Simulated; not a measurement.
BrCl, charge +1, doublet, geometry from GFN2-xTB (a state made from the parent by changing its charge; the spin is typed, not shown lowest); B3LYP/pcseg-1.

This input is right and runs as meant.

The input:
Input:
```yaml
crystal:
  periodic: [false, false, false]
  atoms:
    - {symbol: Cl, position_ang: [-0.00000000, -0.00000000, -1.39352932]}
    - {symbol: Br, position_ang: [0.00000000, 0.00000000, 0.67685710]}
basis:
  gaussian:
    orbitals: pcseg-1.json
hamiltonian:
  xc: b3lyp
total_charge: 1
magnetization: {spin_polarized: true, initial_magnetization: 1}
```
The basis file holds pcseg-1 in the JSON format of the Basis Set Exchange.

It converges to -3033.65723 Eh.

Edit:
```diff
 total_charge: 1
-magnetization: {spin_polarized: true, initial_magnetization: 1}
+magnetization: {spin_polarized: true, initial_magnetization: 3}
```

**Question.** Predict the outcome of the edited job.

**Answer.** 3 unpaired electrons were typed, another state of the same parity. The run ends without an error, but with the wrong result: -3033.56366 Eh against -3033.65723 Eh for the correct input (58.72 kcal/mol). Signs: <S^2> 3.75 in place of 0.75.

Edit:
```diff
   atoms:
-    - {symbol: Cl, position_ang: [-0.00000000, -0.00000000, -1.39352932]}
+    - {symbol: Cl, position: [-0.00000000, -0.00000000, -1.39352932]}
```

**Question.** What happens when this is run?

**Answer.** position was typed without its unit. The program stops before any SCF cycle: `Error: invalid value for 'crystal.atoms': an atom of a molecule in open space has symbol and position_ang alone`.

Edit:
```diff
 crystal:
-  periodic: [false, false, false]
   atoms:
```

**Question.** What does the program do after this edit?

**Answer.** periodic was left out. The program stops before any SCF cycle: `Error: YAML parse error: error: line 2 column 3: crystal: missing field 'lattice' (a structure is typed as 'lattice' and 'atoms', a molecule's as 'atoms' in Å alone, or read from a run's directory, 'checkpoint')`.
